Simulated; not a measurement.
Results of a calculation; reference values are marked as such.
Species: Ac10+. Configuration: [Xe] 4f14 5d10 6s1.

Code: a radial shooting solver on a logarithmic mesh with Libxc functionals. Model: scalar-relativistic Kohn-Sham, PBE, spin-polarised, spherical densities, finite nucleus; open shells are filled with parallel spins first (spin-orbit coupling, left out, can overturn this in heavy ions); Fermi nuclear charge, rms radius 5.6697 fm.

Energy parts (eV):
part                       energy
total                  -698457.50
kinetic                 809973.68
electron-nucleus      -1747773.81
Hartree                 251324.88
exchange-correlation    -11982.25

Orbitals (lengths in bohr, moments of r in powers of bohr; <r^-3> diverges for s and p1/2; r(max) is where P^2 peaks; r(90%) holds 90 % of the orbital's charge):
orbital,occ.,eigenvalue (eV),r(90%),r(max),<r^-3>
1s up,1,-107124.4,0.0264,0.008618,-
1s down,1,-107124.3,0.0264,0.008618,-
2s up,1,-19887.02,0.0939,0.05080,-
2s down,1,-19886.98,0.0939,0.05080,-
2p up,3,-16732.16,0.0909,0.04303,41310
2p down,3,-16732.12,0.0909,0.04303,41310
3s up,1,-5058.826,0.228,0.1435,-
3s down,1,-5058.780,0.228,0.1435,-
3p up,3,-4174.719,0.237,0.1455,9890
3p down,3,-4174.673,0.237,0.1455,9890
3d up,5,-3365.790,0.223,0.1188,1131
3d down,5,-3365.747,0.223,0.1188,1131
4s up,1,-1355.748,0.483,0.3204,-
4s down,1,-1355.676,0.483,0.3204,-
4p up,3,-1066.297,0.523,0.3408,2553
4p down,3,-1066.216,0.523,0.3408,2553
4d up,5,-760.8497,0.558,0.3444,264.2
4d down,5,-760.7584,0.558,0.3444,264.2
4f up,7,-432.2901,0.589,0.3018,57.84
4f down,7,-432.1949,0.589,0.3018,57.86
5s up,1,-391.7780,1.00,0.6730,-
5s down,1,-391.5833,1.00,0.6731,-
5p up,3,-303.7468,1.14,0.7464,580.6
5p down,3,-303.4743,1.13,0.7463,581.8
5d up,5,-207.0585,1.35,0.8497,49.12
5d down,5,-206.5398,1.35,0.8485,49.46
6s up,1,-156.5222,2.01,1.384,-
6s down,0,-155.1354,2.00,1.383,-

The highest occupied level is 6s up at -156.52 eV. The spin density at the nucleus is 1298 e/bohr^3 (1s 4, 2s 1, 3s 0, 4s -0, 5s -2, 6s 1295). Spin moment in Bohr magnetons: 1. The density falls to 0.001 e/bohr^3 at r = 2.49 bohr.

Timing: the calculation behind this needed 0.27 s of wall time on one thread (processor not recorded).
